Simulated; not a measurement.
Task: The francium ion Fr4+, [Hg] 6p3. Calculated with a radial shooting solver on a logarithmic mesh with Libxc functionals: non-relativistic Kohn-Sham, PBE, spin-polarised, spherical densities, point nucleus. Every spin shell is full or empty, so the densities are truly spherical. Functionals are evaluated on that one density, not self-consistently. Rank these exchange functionals by their error against the exact value of the orbitals, and give that value: LDA, PBE, PBEsol, PW91, PW86, OPTX, AM05, SOGGA, APBE, TPSS, revTPSS, r2SCAN, MS2, TASK.

Result: Exact: -393.276 hartree. From best to worst, with 100 (|E| - |E exact|)/|E exact| (equal figures are ties): PW91 0.00, APBE +0.19, r2SCAN -0.23, PBE -0.38, PW86 -0.46, TPSS -0.48, MS2 -0.70, revTPSS -0.93, PBEsol -1.78, TASK -1.78, SOGGA -1.79, OPTX +1.95, AM05 -3.52, LDA -3.71.

The run behind this took 0.31 s of wall time on one thread (processor not recorded).
